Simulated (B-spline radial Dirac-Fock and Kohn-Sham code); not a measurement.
## Md²³⁺: eigenvalues, ΔSCF and the reference

System: the Md²³⁺ ion, [Xe] 4f14 5d10.

The density-functional columns are spherical, spin-unpolarised Dirac-Kohn-Sham results without Breit or QED terms: −ε is minus the orbital energy of the initial state and ΔSCF the difference of two total energies. The reference in the last column comes from Dirac-Fock ΔSCF + Breit + QED. All numbers are from a radial finite-basis atomic code, in eV; a selection of levels is shown. The Kohn-Sham columns are given as differences from the reference. For the 1s level of heavy atoms much of the gap between ΔSCF and the reference is the Breit and QED part, -1027.9 eV here; for other levels the error of the functional can be larger.

| level | LDA −ε − DF | LDA ΔSCF − DF | Dirac-Fock |
| --- | --- | --- | --- |
| 1s | +119.3 | +1037.3 | 146100.7 |
| 2s | -195.1 | -6.1 | 28976.9 |
| 2p1/2 | -100.4 | +147.9 | 28017.2 |
| 2p3/2 | -170.1 | +12.1 | 21935.4 |
| 3s | -138.9 | -73.9 | 8027.5 |
| 3p1/2 | -109.0 | -38.6 | 7590.0 |
| 3p3/2 | -114.0 | -54.5 | 6142.8 |
| 3d3/2 | -88.0 | -17.8 | 5472.4 |
| 3d5/2 | -92.3 | -25.4 | 5199.6 |
| 4s | -87.6 | -53.9 | 2599.5 |
| 4p1/2 | -75.2 | -41.2 | 2396.0 |
| 4p3/2 | -73.4 | -42.6 | 1995.3 |
| 4d3/2 | -57.7 | -26.4 | 1677.2 |
| 4d5/2 | -57.4 | -27.0 | 1606.2 |
| 4f5/2 | -34.1 | -2.0 | 1185.4 |
| 4f7/2 | -34.8 | -3.0 | 1166.1 |
| 5s | -35.9 | -16.0 | 1016.0 |
| 5p1/2 | -28.8 | -9.3 | 927.3 |
| 5p3/2 | -29.9 | -12.2 | 814.9 |
| 5d3/2 | -15.6 | +1.4 | 676.7 |
| 5d5/2 | -15.9 | +0.6 | 658.3 |

For the outermost level NIST gives 659 ± 4 eV (theoretical); the differences from it are LDA −ε -16.62, LDA ΔSCF -0.04, Dirac-Fock -0.69 eV.

Values without a named source are computed, but for edge energies of neutral atoms, which are taken from tables.
